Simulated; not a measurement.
Consider the redistribution: `C[SiH](C)[SiH2]F` + `BOC#N` → `BO[SiH2]F` + `C[SiH](C)C#N`.

Isolated molecules relaxed with PBE0-D4/def2-TZVP; ΔE leaves out vibrations. CBS: MP2 limit from def2 TZ/QZ plus the TZ coupled-cluster correction, frozen cores. Functionals use def2-TZVPP. B3LYP here is the variant with VWN-RPA as its local correlation; programs differ in this. HSE06 is defined as in plane-wave codes. Each species was taken in one conformer, which may not be the lowest.

`C[SiH](C)[SiH2]F`:

Z-matrix (Å, degrees):
```
C
Si 1 1.876
H 1 1.092 2 111.2
H 1 1.093 2 110.6 3 120.1
H 1 1.093 2 110.7 3 -120.1
C 2 1.876 1 111.3 3 -178.0
Si 2 2.346 1 110.3 3 59.3
H 2 1.495 1 109.5 3 -56.9
H 6 1.093 2 110.7 1 -61.9
H 6 1.092 2 111.2 1 178.0
H 6 1.093 2 110.6 1 57.9
F 7 1.613 2 109.4 1 61.9
H 7 1.489 2 112.5 1 -56.9
H 7 1.489 2 112.5 1 -179.2
```

`BOC#N`:

Cartesian coordinates in Å:
```
B 0.596 0.670 -0.436
O 0.451 -0.437 0.378
C -0.696 -0.961 0.643
N -1.693 -1.470 0.913
H -0.374 1.165 -0.916
H 1.717 1.032 -0.582
```

`BO[SiH2]F`:

Z-matrix (Å, degrees):
```
Si
O 1 1.641
F 1 1.589 2 107.9
H 1 1.479 2 110.5 3 118.0
H 1 1.474 2 108.0 3 -116.7
B 2 1.352 1 132.4 3 -107.2
H 6 1.197 2 118.0 1 178.1
H 6 1.203 2 119.8 1 -2.2
```

`C[SiH](C)C#N`:

```xyz
12

C     0.936    0.156   -1.368
Si   -0.502    0.072   -0.190
C    -0.230   -1.095    1.233
C    -0.746    1.776    0.519
N    -0.876    2.830    0.966
H     0.750    0.883   -2.161
H     1.104   -0.819   -1.830
H     1.849    0.449   -0.845
H    -1.766   -0.235   -0.905
H     0.666   -0.821    1.794
H    -0.105   -2.116    0.866
H    -1.080   -1.080    1.919
```

```tsv
level	ΔE (eV)	difference from CCSD(T)/CBS
LDA (SPW92)	-2.35	0.52
PBE-D4	-2.36	0.51
revPBE-D4	-2.36	0.51
BLYP-D4	-2.58	0.29
r2SCAN-D4	-2.66	0.21
B97M-V	-2.68	0.19
PBE0-D4	-2.50	0.37
B3LYP-D4	-2.68	0.19
r2SCANh-D4	-2.69	0.18
r2SCAN0-D4	-2.72	0.15
HSE06-D4	-2.50	0.37
BHLYP-D4	-2.83	0.04
CAM-B3LYP-D4	-2.77	0.10
ωB97X-V	-2.70	0.17
ωB97M-V	-2.83	0.04
B2PLYP	-2.82	0.05
PBE-QIDH	-2.74	0.13
PBE	-2.37	0.50
BLYP	-2.60	0.27
B3LYP	-2.70	0.17
r2SCANh	-2.69	0.18
r2SCAN0	-2.72	0.15
HSE06	-2.51	0.36
BHLYP	-2.86	0.01
CAM-B3LYP	-2.79	0.08
LC-ωPBE	-2.63	0.24
RPA@PBE/def2-TZVPP	-2.78	0.09
HF/def2-SVP	-2.74	0.13
MP2/def2-SVP	-2.72	0.15
CCSD/def2-SVP	-2.62	0.25
CCSD(T)/def2-SVP	-2.58	0.29
MP2/def2-TZVPP	-2.97	-0.10
SCS-MP2/def2-TZVPP	-2.97	-0.10
CCSD/def2-TZVPP	-2.87	0.00
CCSD(T)/def2-TZVPP	-2.84	0.03
HF/def2-QZVPP	-3.03	-0.16
MP2/def2-QZVPP	-3.00	-0.13
SCS-MP2/def2-QZVPP	-3.00	-0.13
HF/CBS(def2)	-3.03	-0.16
MP2/CBS(def2)	-3.01	-0.14
CCSD(T)/CBS	-2.87	0
```

Largest T1 diagnostic among the species: 0.016.

From BLYP to BHLYP (50 % exact exchange), in def2-TZVPP and without D4, ΔE moves by −0.26 eV. At CCSD(T), def2-SVP lies +0.29 eV from the extrapolated value and def2-TZVPP +0.03 eV.

CCSD(T)/CBS has its own doubt, a few kJ/mol and more with outer-core shells, so smaller differences from it don't rank the levels.

Wall times of runs on species here (6 to 14 atoms): revPBE-D4/def2-TZVPP single point (4 runs), 1.2 to 4.4 s each; BHLYP-D4/def2-TZVPP single point (4 runs), 1.8 to 7.5 s each; CCSD(T)/def2-SVP single point (4 runs), 1.3 to 14 s each; r2SCAN0-D4/def2-TZVPP single point (4 runs), 2.9 to 11 s each; wB97M-V/def2-TZVPP single point (4 runs), 6.5 to 27 s each; PBE0-D4/def2-TZVP vibrational analysis (4 runs), 47 s to 6.3 min each. They ran on 2 to 4 threads of Arm Neoverse N1 or Arm Neoverse V1 (where recorded). Some hosts were shared, and the program was a development build.
